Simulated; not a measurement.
`[NH2][GaH][Br]` + `B[SiH2]C` → `[NH2][GaH2]` + `B[SiH2]CBr`  (redistribution)

Computed with an electronic-structure code on PBE0-D4/def2-TZVP structures; ΔE is electronic, products minus reactants. CBS: MP2 limit from def2 TZ/QZ plus the TZ coupled-cluster correction, frozen cores. Functionals use def2-TZVPP. B3LYP here is the variant with VWN-RPA as its local correlation; programs differ in this. For Br, Ga outer-core shells are correlated without core-valence functions, which leaves a few kJ/mol of doubt a bond. Scalar relativity is left out up to krypton. Each species was taken in one conformer, which may not be the lowest.

| level | ΔE (kcal/mol) | difference from CCSD(T)/CBS |
| --- | --- | --- |
| PBE-D4 | 45.9 | -1.6 |
| r2SCAN-D4 | 48.5 | 1.0 |
| PBE0-D4 | 48.0 | 0.5 |
| B3LYP-D4 | 47.2 | -0.3 |
| ωB97X-V | 47.4 | -0.1 |
| ωB97M-V | 47.5 | 0.0 |
| B2PLYP | 48.0 | 0.5 |
| PBE | 46.2 | -1.3 |
| r2SCAN | 48.6 | 1.1 |
| PBE0 | 48.2 | 0.7 |
| B3LYP | 47.7 | 0.2 |
| HF/def2-TZVPP | 51.9 | 4.4 |
| MP2/def2-TZVPP | 48.3 | 0.8 |
| SCS-MP2/def2-TZVPP | 47.5 | 0.0 |
| CCSD/def2-TZVPP | 48.0 | 0.5 |
| CCSD(T)/def2-TZVPP | 47.3 | -0.2 |
| HF/def2-QZVPP | 51.7 | 4.2 |
| MP2/def2-QZVPP | 48.3 | 0.8 |
| SCS-MP2/def2-QZVPP | 47.6 | 0.1 |
| HF/CBS(def2) | 51.6 | 4.1 |
| MP2/CBS(def2) | 48.5 | 1.0 |
| CCSD/CBS(def2) | 48.2 | 0.7 |
| CCSD(T)/CBS | 47.5 | 0 |

Largest T1 diagnostic among the species: 0.014.

In def2-TZVPP, CCSD(T) changes the Hartree–Fock value by −4.6 kcal/mol (the triples alone add −0.7 kcal/mol) and MP2 changes it by −3.6 kcal/mol. From PBE to PBE0 (25 % exact exchange), in def2-TZVPP and without D4, ΔE moves by +2.0 kcal/mol.

CCSD(T)/CBS has its own doubt, a few kJ/mol and more with outer-core shells, so smaller differences from it don't rank the levels.

Wall times of runs on species here (6 to 10 atoms): PBE-D4/def2-TZVPP single point (4 runs), 0.4 to 2.8 s each; wB97X-V/def2-TZVPP single point (4 runs), 1 to 9.5 s each; PBE0-D4/def2-TZVP relaxation (4 runs), 2.3 to 28 s each; PBE0-D4/def2-TZVP vibrational analysis (3 runs), 11 s to 1.8 min each. They ran on 2 to 4 threads of AMD EPYC 9R45 or Arm Neoverse V2 (where recorded). Some hosts were shared, and the program was a development build.
